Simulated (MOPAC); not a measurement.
MOPAC input (PM7):

```
PM7 FORCE THERMO(298,298) PRECISE LET GEO-OK AUX(PRECISION=9) THREADS=1
MgO

Mg    0.00000000 1    0.00000000 1   -0.58977183 1
O    -0.00000000 1    0.00000000 1    0.93765267 1
```

Output:

```
 *******************************************************************************
 **                                                                           **
 **                              MOPAC v23.2.5                                **
 **                                                                           **
 *******************************************************************************
 ** MOPAC's Digital Object Identifier: https://doi.org/10.5281/zenodo.6511958 **
 **                                                                           **
 ** Please cite the open-source release paper for use of this MOPAC version:  **
 ** J. E. Moussa and J. J. P. Stewart (2026)                                  **
 ** MOPAC: An open-source semiempirical molecular orbital program             **
 ** J. Open Source Softw., 11(119), 8025, https://doi.org/10.21105/joss.08025 **
 *******************************************************************************

                              PM7 CALCULATION RESULTS

 *******************************************************************************
 *  PM7        - The PM7 Hamiltonian to be used
 *  GEO-OK     - OVERRIDE INTERATOMIC DISTANCE AND OTHER SAFETY CHECKS
 *  LET        - OVERRIDE SOME SAFETY CHECKS
 *  PRECISE    - TIGHTER CRITERIA TO BE USED
 *  FORCE      - FORCE CALCULATION SPECIFIED
 *  AUX        - OUTPUT AUXILIARY INFORMATION
 *  THERMO     - THERMODYNAMIC QUANTITIES TO BE CALCULATED
 *******************************************************************************
PM7 FORCE THERMO(298,298) PRECISE LET GEO-OK AUX(PRECISION=9) THREADS=1
 MgO

   ATOM   CHEMICAL          X               Y               Z
  NUMBER   SYMBOL      (ANGSTROMS)     (ANGSTROMS)     (ANGSTROMS)

     1      Mg          0.00000000  *   0.00000000  *  -0.58977183  *
     2       O         -0.00000000  *   0.00000000  *   0.93765267  *

          CARTESIAN COORDINATES

    NO.       ATOM           X           Y           Z

     1        Mg          0.0000      0.0000     -0.5898
     2         O         -0.0000      0.0000      0.9377

 General Reference for PM7:
 "Optimization of Parameters for Semiempirical Methods VI: More Modifications to the
 NDDO Approximations and Re-optimization of Parameters", J. J. P. Stewart, J. Mol. Mod., 1:32, 19 (2013)
 https://link.springer.com/article/10.1007/s00894-012-1667-x

           Empirical Formula: O Mg  =     2 atoms

      MOLECULAR POINT GROUP   :   C*v

      RHF CALCULATION, NO. OF DOUBLY OCCUPIED LEVELS = 4

          HEAT OF FORMATION =      30.759278 KCALS/MOLE

          CARTESIAN COORDINATE DERIVATIVES

   NUMBER  ATOM         X            Y            Z

     1      Mg     -0.006618     0.000000     0.000000
     2       O      0.006618     0.000000     0.000000

 DIPOLE           X         Y         Z       TOTAL
 POINT-CHG.    -4.952     0.000     0.000     4.952
 HYBRID        -1.708    -0.000     0.000     1.708
 SUM           -6.660    -0.000     0.000     6.660

          GRADIENT NORM =   0.00936

          MOLECULAR WEIGHT =   40.30

          ROTATIONAL CONSTANTS IN CM(-1)

          A =    0.00000000   B =    0.74891086   C =    0.74891086

           PRINCIPAL MOMENTS OF INERTIA IN UNITS OF 10**(-40)*GRAM-CM**2

          A =        0.0000   B =       37.3779   C =       37.3779

          ORIENTATION OF MOLECULE IN FORCE CALCULATION

    NO.       ATOM         X         Y         Z

     1         Mg      -0.6063    0.0000    0.0000
     2          O       0.9211    0.0000   -0.0000

    FIRST DERIVATIVES WILL BE USED IN THE CALCULATION OF SECOND DERIVATIVES

    FOR POINT-GROUP C*v  THERE ARE  84 UNIQUE SYMMETRY FUNCTIONS.

(To convert to Hartree/Bohr^2, multiply by (10^(-21) x N x a0^2)/(4.184 x 627.51) =  0.0642)

           FORCE MATRIX IN MILLIDYNES/ANGSTROM

                 Mg  1       O  2
 ------------------------------
    Mg    1   7.019954
     O    2   7.019809   7.019663

          HEAT OF FORMATION =      30.759278 KCALS/MOLE

          ZERO POINT ENERGY       1.589 KCAL/MOL

           NORMAL COORDINATE ANALYSIS (Total motion = 1 Angstrom)

   Root No.       1

                 1 Sig

                1111.3

           1   -0.3970
           2    0.0000
           3    0.0000
           4    0.6030
           5   -0.0000
           6   -0.0000

           MASS-WEIGHTED COORDINATE ANALYSIS (NORMAL COORDINATES)

   Root No.       1

                 1 Sig

                1111.3

           1   -0.6301
           2    0.0000
           3    0.0000
           4    0.7766
           5   -0.0000
           6   -0.0000

          DESCRIPTION OF VIBRATIONS

 VIBRATION          1    1Sig        ATOM PAIR     ENERGY CONTRIBUTION    RADIAL
 FREQUENCY          1111.26         Mg1 -- O 2        +100.0% (100.0%)    100.0%
 TRANSITION DIPOLE   4.5052
 TRAVEL (Ang.)       0.0793
 REDUCED MASS        9.6482
 EFFECTIVE MASS     19.0893
 FORCE CONSTANT      7.0198

      SYMMETRY NUMBER FOR POINT-GROUP C*v =  1

          SYSTEM IS A GROUND STATE

 MgO

          MOLECULE IS LINEAR

          THERE ARE  1 GENUINE VIBRATIONS IN THIS SYSTEM
          THIS THERMODYNAMICS CALCULATION IS LIMITED TO
          MOLECULES WHICH HAVE NO INTERNAL ROTATIONS

                    CALCULATED THERMODYNAMIC PROPERTIES
                                          *
   TEMP. (K)   PARTITION FUNCTION   H.O.F.    ENTHALPY  HEAT CAPACITY ENTROPY
                                   KCAL/MOL   CAL/MOLE    CAL/K/MOL  CAL/K/MOL

 298.00  VIB.     0.1005D+01                    14.9273     0.2700     0.0594
         ROT.     0.2766D+03                   592.1869     1.9872    13.1601
         INT.     0.2779D+03                   607.1141     2.2572    13.2195
         TRA.     0.2474D+27                  1480.4672     4.9680    37.0071
         TOT.                       30.759    2087.5813     7.2252    50.2266

   *: NOTE: HEATS OF FORMATION ARE RELATIVE TO THE
            ELEMENTS IN THEIR STANDARD STATE AT 298K
              (=  Standard Enthalpy of Formation).

            Hvib:  Zero-point energy is not included.
                   frequencies of less than zero cm-1 are not included.
            Hrot = (3/2)RT
            Htra = (3/2)RT + pV = (5/2)RT

            Heat capacity is Cp, not Cv

          For more information, see: HTTP://OpenMOPAC.net/Manual/thermochemistry.html

           FORCE CONSTANT IN CARTESIAN COORDINATES (Millidynes/A)

    ATOM   CHEMICAL       X               Y               Z
   NUMBER   SYMBOL  FORCE CONSTANT  FORCE CONSTANT  FORCE CONSTANT

      1      Mg        7.019809        0.000285        0.000285
      2       O        7.019809        0.000285        0.000285

 **********************
 *                    *
 * JOB ENDED NORMALLY *
 *                    *
 **********************

 == MOPAC DONE ==
```
